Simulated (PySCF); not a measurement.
PySCF input for GeH3, SMILES [GeH3] (connectivity only; charge and spin as stated), charge +1, multiplicity 1, B3LYP/def2-TZVPD. Coordinates come from a PBE0-D3(BJ)/def2-TZVPD optimisation. The multiplicity is an assumed one; other spin states were not compared. The isomer is the one that the SMILES or the coordinates give; other isomers of the formula were not compared.

```python
import numpy as np
from pyscf import gto, scf, dft, lo
from pyscf.data import radii
from pyscf.prop.polarizability import rks as pol

mol = gto.M(
    atom='''
    Ge    0.00000000    0.00000000    0.00000000
    H     1.52241590    0.00000000    0.00000000
    H    -0.76120796   -1.31845085    0.00000000
    H    -0.76120795    1.31845085    0.00000000
    ''',
    basis='def2-TZVPD',
    charge=1,
    spin=0,
    symmetry=True,
    max_memory=1600,
    verbose=4,
)
mf = dft.RKS(mol, xc='b3lyp').density_fit(auxbasis='def2-universal-jkfit')
mf.grids.level = 3
mf.conv_tol = 1e-10
mf.max_cycle = 100
mf.kernel()
mf.analyze()

# [left out here: the lines that compute and print the populations, bond orders and multipoles]
```

Log of the run:

```
PySCF version 2.14.0

[INPUT] verbose = 4
[INPUT] num. atoms = 4
[INPUT] num. electrons = 34
[INPUT] charge = 1
[INPUT] spin (= nelec alpha-beta = 2S) = 0
[INPUT] symmetry True subgroup None
[INPUT] Mole.unit = angstrom
[INPUT] Symbol           X                Y                Z      unit          X                Y                Z       unit  Magmom
[INPUT]  1 Ge     0.000000000000   0.000000000000   0.000000000000 AA    0.000000000000   0.000000000000   0.000000000000 Bohr   0.0
[INPUT]  2 H      1.522415900000   0.000000000000   0.000000000000 AA    2.876949098683   0.000000000000   0.000000000000 Bohr   0.0
[INPUT]  3 H     -0.761207960000  -1.318450850000   0.000000000000 AA   -1.438474568239  -2.491511015200   0.000000000000 Bohr   0.0
[INPUT]  4 H     -0.761207950000   1.318450850000   0.000000000000 AA   -1.438474549342   2.491511015200   0.000000000000 Bohr   0.0

nuclear repulsion = 33.9707263303338
point group symmetry = D3h, use subgroup C2v
symmetry origin: [-5.39921752e-10  0.00000000e+00  0.00000000e+00]
symmetry axis x: [0. 1. 0.]
symmetry axis y: [0. 0. 1.]
symmetry axis z: [1. 0. 0.]
num. orbitals of irrep A1 = 36
num. orbitals of irrep A2 = 8
num. orbitals of irrep B1 = 21
num. orbitals of irrep B2 = 16
number of shells = 33
number of NR pGTOs = 139
number of NR cGTOs = 81
basis = def2-TZVPD
ecp = {}


[settings echo left out]
init E= -2078.05916415003
HOMO (A1) = -0.363498478965106  LUMO (B2) = -0.136946014631817  gap/eV = 6.16481
cycle= 1 E= -2078.44504907507  delta_E= -0.386  |g|= 0.767  |ddm|= 1.67
HOMO (B1) = -0.667822146821596  LUMO (B2) = -0.440323112484276  gap/eV = 6.19056
cycle= 2 E= -2078.43781316493  delta_E= 0.00724  |g|= 0.94  |ddm|= 0.923
HOMO (A1) = -0.637760383161294  LUMO (B2) = -0.394784226765302  gap/eV = 6.61172
cycle= 3 E= -2078.50382796162  delta_E= -0.066  |g|= 0.0282  |ddm|= 0.521
HOMO (A1) = -0.627808082254519  LUMO (B2) = -0.382249889447082  gap/eV = 6.68198
cycle= 4 E= -2078.50409711453  delta_E= -0.000269  |g|= 0.00687  |ddm|= 0.0654
HOMO (A1) = -0.627721142907693  LUMO (B2) = -0.38287671262729  gap/eV = 6.66256
cycle= 5 E= -2078.50410653013  delta_E= -9.42e-06  |g|= 0.000264  |ddm|= 0.00769
HOMO (A1) = -0.627868906742902  LUMO (B2) = -0.382923121810127  gap/eV = 6.66531
cycle= 6 E= -2078.50410655385  delta_E= -2.37e-08  |g|= 3.49e-05  |ddm|= 0.000311
HOMO (A1) = -0.627862198320461  LUMO (B2) = -0.382923752040599  gap/eV = 6.66511
cycle= 7 E= -2078.50410655408  delta_E= -2.27e-10  |g|= 6.77e-07  |ddm|= 3.88e-05
HOMO (A1) = -0.627862183285864  LUMO (B2) = -0.382923744756055  gap/eV = 6.66511
cycle= 8 E= -2078.50410655409  delta_E= -1.14e-11  |g|= 3.38e-08  |ddm|= 2.06e-06
HOMO (A1) = -0.627862193183207  LUMO (B2) = -0.382923756138822  gap/eV = 6.66511
Extra cycle  E= -2078.50410655408  delta_E= 1.09e-11  |g|= 3.59e-08  |ddm|= 1.63e-07
converged SCF energy = -2078.50410655408
**** SCF Summaries ****
Total Energy =                       -2078.504106554080863
Nuclear Repulsion Energy =              33.970726330333775
One-electron Energy =                -2952.917561214545003
Two-electron Energy =                  840.442728330130080
Two-electron Coulomb Energy =          920.348553948657809
DFT Exchange-Correlation Energy =      -79.905825618527743
HOMO-LUMO gap [eV] =                     6.665114361550216
Wave-function symmetry = A1
occupancy for each irrep:     A1   A2   B1   B2
                               9    1    4    3
**** MO energy ****
MO #1 (A1 #1), energy= -399.062679522076 occ= 2
MO #2 (A1 #2), energy= -50.1039060401001 occ= 2
MO #3 (B2 #1), energy= -44.6285913874425 occ= 2
MO #4 (B1 #1), energy= -44.6225800454529 occ= 2
MO #5 (A1 #3), energy= -44.6225800400978 occ= 2
MO #6 (A1 #4), energy= -6.53664254247669 occ= 2
MO #7 (B2 #2), energy= -4.71893329063912 occ= 2
MO #8 (A1 #5), energy= -4.70194514844933 occ= 2
MO #9 (B1 #2), energy= -4.70194512003458 occ= 2
MO #10 (A1 #6), energy= -1.53859476749308 occ= 2
MO #11 (B2 #3), energy= -1.53275922805236 occ= 2
MO #12 (A2 #1), energy= -1.53275918405161 occ= 2
MO #13 (A1 #7), energy= -1.52138593676442 occ= 2
MO #14 (B1 #3), energy= -1.52138589505079 occ= 2
MO #15 (A1 #8), energy= -0.833123752653993 occ= 2
MO #16 (B1 #4), energy= -0.627862203647084 occ= 2
MO #17 (A1 #9), energy= -0.627862193183207 occ= 2
MO #18 (B2 #4), energy= -0.382923756138822 occ= 0
MO #19 (A1 #10), energy= -0.247645181660204 occ= 0
MO #20 (A1 #11), energy= -0.183081579656685 occ= 0
MO #21 (B1 #5), energy= -0.183080632122373 occ= 0
MO #22 (A1 #12), energy= -0.145112422505046 occ= 0
MO #23 (B2 #5), energy= -0.107877735141959 occ= 0
MO #24 (A2 #2), energy= -0.107876695604391 occ= 0
MO #25 (A1 #13), energy= -0.0784813561383801 occ= 0
MO #26 (B1 #6), energy= -0.078479606197793 occ= 0
MO #27 (A1 #14), energy= -0.0271836604688289 occ= 0
MO #28 (A1 #15), energy= 0.00636230905754331 occ= 0
MO #29 (B1 #7), energy= 0.00638059355122422 occ= 0
MO #30 (B2 #6), energy= 0.0114626445612624 occ= 0
MO #31 (B1 #8), energy= 0.0371124564468368 occ= 0
MO #32 (B2 #7), energy= 0.0608130608156858 occ= 0
MO #33 (A2 #3), energy= 0.0608150343649099 occ= 0
MO #34 (A1 #16), energy= 0.0627724963451 occ= 0
MO #35 (A1 #17), energy= 0.120912886512347 occ= 0
MO #36 (B2 #8), energy= 0.125488952157741 occ= 0
MO #37 (A2 #4), energy= 0.125489579297344 occ= 0
MO #38 (A1 #18), energy= 0.134127782365464 occ= 0
MO #39 (B1 #9), energy= 0.134136907206322 occ= 0
MO #40 (B2 #9), energy= 0.153434778292391 occ= 0
MO #41 (A1 #19), energy= 0.235896000394943 occ= 0
MO #42 (B1 #10), energy= 0.235910337273423 occ= 0
MO #43 (A1 #20), energy= 0.258370875573007 occ= 0
MO #44 (B1 #11), energy= 0.25837101224284 occ= 0
MO #45 (A1 #21), energy= 0.270407353915565 occ= 0
MO #46 (A1 #22), energy= 0.419844803868672 occ= 0
MO #47 (B1 #12), energy= 0.419846491099196 occ= 0
MO #48 (A1 #23), energy= 0.478724525267285 occ= 0
MO #49 (B1 #13), energy= 0.722048010023684 occ= 0
MO #50 (B2 #10), energy= 0.722860488163453 occ= 0
MO #51 (A2 #5), energy= 0.722861323494726 occ= 0
MO #52 (B2 #11), energy= 0.762584189452616 occ= 0
MO #53 (A1 #24), energy= 0.799144976884278 occ= 0
MO #54 (B2 #12), energy= 0.812689431012867 occ= 0
MO #55 (A2 #6), energy= 0.812689473958309 occ= 0
MO #56 (B1 #14), energy= 0.850605161571096 occ= 0
MO #57 (A1 #25), energy= 0.850605870540851 occ= 0
MO #58 (A1 #26), energy= 0.903626747037687 occ= 0
MO #59 (B1 #15), energy= 0.903626813618574 occ= 0
MO #60 (A1 #27), energy= 1.10706727687784 occ= 0
MO #61 (A1 #28), energy= 1.49166113988427 occ= 0
MO #62 (B1 #16), energy= 1.49166211026455 occ= 0
MO #63 (B2 #13), energy= 1.53795738441155 occ= 0
MO #64 (B2 #14), energy= 1.62631340662302 occ= 0
MO #65 (A2 #7), energy= 1.62631414770265 occ= 0
MO #66 (B1 #17), energy= 1.9635949248507 occ= 0
MO #67 (B1 #18), energy= 2.11791359984855 occ= 0
MO #68 (A1 #29), energy= 2.11791361589991 occ= 0
MO #69 (A1 #30), energy= 2.16563659517536 occ= 0
MO #70 (A1 #31), energy= 2.35605605343213 occ= 0
MO #71 (B2 #15), energy= 2.43686731969197 occ= 0
MO #72 (A2 #8), energy= 2.43686798337644 occ= 0
MO #73 (B1 #19), energy= 2.44557272432637 occ= 0
MO #74 (A1 #32), energy= 2.44557367079722 occ= 0
MO #75 (A1 #33), energy= 2.56700483635771 occ= 0
MO #76 (B1 #20), energy= 2.6656978895699 occ= 0
MO #77 (A1 #34), energy= 2.66569800621949 occ= 0
MO #78 (B2 #16), energy= 3.41479415234853 occ= 0
MO #79 (A1 #35), energy= 4.00097216788438 occ= 0
MO #80 (B1 #21), energy= 4.00097218503554 occ= 0
MO #81 (A1 #36), energy= 5.43129376951996 occ= 0
 ** Mulliken pop on meta-lowdin orthogonal AOs  **
 ** Mulliken pop  **
pop of  0 Ge 1s           1.99998
pop of  0 Ge 2s           1.99968
pop of  0 Ge 3s           1.99891
pop of  0 Ge 4s           1.29043
pop of  0 Ge 5s           0.00974
pop of  0 Ge 6s           0.00114
pop of  0 Ge 7s           0.00023
pop of  0 Ge 2px          1.99995
pop of  0 Ge 2py          1.99995
pop of  0 Ge 2pz          1.99995
pop of  0 Ge 3px          1.99985
pop of  0 Ge 3py          1.99985
pop of  0 Ge 3pz          1.99975
pop of  0 Ge 4px          0.90012
pop of  0 Ge 4py          0.90012
pop of  0 Ge 4pz          0.00012
pop of  0 Ge 5px          0.02069
pop of  0 Ge 5py          0.02069
pop of  0 Ge 5pz          0.00010
pop of  0 Ge 6px          0.00056
pop of  0 Ge 6py          0.00056
pop of  0 Ge 6pz          0.00008
pop of  0 Ge 3dxy         1.99921
pop of  0 Ge 3dyz         1.99969
pop of  0 Ge 3dz^2        1.99916
pop of  0 Ge 3dxz         1.99969
pop of  0 Ge 3dx2-y2      1.99921
pop of  0 Ge 4dxy         0.00362
pop of  0 Ge 4dyz         0.00019
pop of  0 Ge 4dz^2        0.00114
pop of  0 Ge 4dxz         0.00019
pop of  0 Ge 4dx2-y2      0.00362
pop of  0 Ge 5dxy         0.00087
pop of  0 Ge 5dyz         0.00006
pop of  0 Ge 5dz^2        0.00068
pop of  0 Ge 5dxz         0.00006
pop of  0 Ge 5dx2-y2      0.00087
pop of  0 Ge 6dxy         0.00073
pop of  0 Ge 6dyz         0.00002
pop of  0 Ge 6dz^2        0.00011
pop of  0 Ge 6dxz         0.00002
pop of  0 Ge 6dx2-y2      0.00073
pop of  0 Ge 7dxy         0.00020
pop of  0 Ge 7dyz         0.00001
pop of  0 Ge 7dz^2        0.00016
pop of  0 Ge 7dxz         0.00001
pop of  0 Ge 7dx2-y2      0.00020
pop of  0 Ge 4f-3         0.00000
pop of  0 Ge 4f-2         0.00000
pop of  0 Ge 4f-1         0.00022
pop of  0 Ge 4f+0         0.00000
pop of  0 Ge 4f+1         0.00022
pop of  0 Ge 4f+2         0.00000
pop of  0 Ge 4f+3         0.00194
pop of  1 H 1s            0.93098
pop of  1 H 2s            0.00880
pop of  1 H 3s            0.00048
pop of  1 H 2px           0.00499
pop of  1 H 2py           0.00074
pop of  1 H 2pz           0.00002
pop of  1 H 3px           0.00017
pop of  1 H 3py           0.00207
pop of  1 H 3pz           0.00000
pop of  2 H 1s            0.93098
pop of  2 H 2s            0.00880
pop of  2 H 3s            0.00048
pop of  2 H 2px           0.00180
pop of  2 H 2py           0.00393
pop of  2 H 2pz           0.00002
pop of  2 H 3px           0.00159
pop of  2 H 3py           0.00065
pop of  2 H 3pz           0.00000
pop of  3 H 1s            0.93098
pop of  3 H 2s            0.00880
pop of  3 H 3s            0.00048
pop of  3 H 2px           0.00180
pop of  3 H 2py           0.00393
pop of  3 H 2pz           0.00002
pop of  3 H 3px           0.00159
pop of  3 H 3py           0.00065
pop of  3 H 3pz           0.00000
 [note: PySCF takes these on meta-Lowdin orbitals]
 ** Mulliken atomic charges  **
charge of    0Ge =      0.84475
charge of    1H =      0.05175
charge of    2H =      0.05175
charge of    3H =      0.05175

WARN: System has nonzero charge 1; the dipole moment is origin-dependent.
Location of origin: [0. 0. 0.]

Dipole moment(X, Y, Z, Debye):  0.00000, -0.00000, -0.00000
Mulliken charges [0.778 0.074 0.074 0.074] spin [0. 0. 0. 0.]
lowdin charges [ 1.2781 -0.0927 -0.0927 -0.0927] spin [0. 0. 0. 0.]
meta_lowdin charges [0.8447 0.0518 0.0518 0.0518] spin [0. 0. 0. 0.]
IAO charges [0.9386 0.0205 0.0205 0.0205] spin [0. 0. 0. 0.]
bond order Ge1-H2: Mayer 0.865, Wiberg (Lowdin) 1.013
bond order Ge1-H3: Mayer 0.865, Wiberg (Lowdin) 1.013
bond order H2-H3: Mayer 0.036, Wiberg (Lowdin) 0.138
bond order Ge1-H4: Mayer 0.865, Wiberg (Lowdin) 1.013
bond order H2-H4: Mayer 0.036, Wiberg (Lowdin) 0.138
bond order H3-H4: Mayer 0.036, Wiberg (Lowdin) 0.138
dipole / D [ 0. -0. -0.] traceless quadrupole (Buckingham) / D A [[-0.6412  0.     -0.    ]
 [ 0.     -0.6412  0.    ]
 [-0.      0.      1.2825]]
ESP charges [0.9663 0.0122 0.0107 0.0107]
Isotropic polarizability 22.7570471862
Polarizability anisotropy 8.61768390268
```

The run converged.
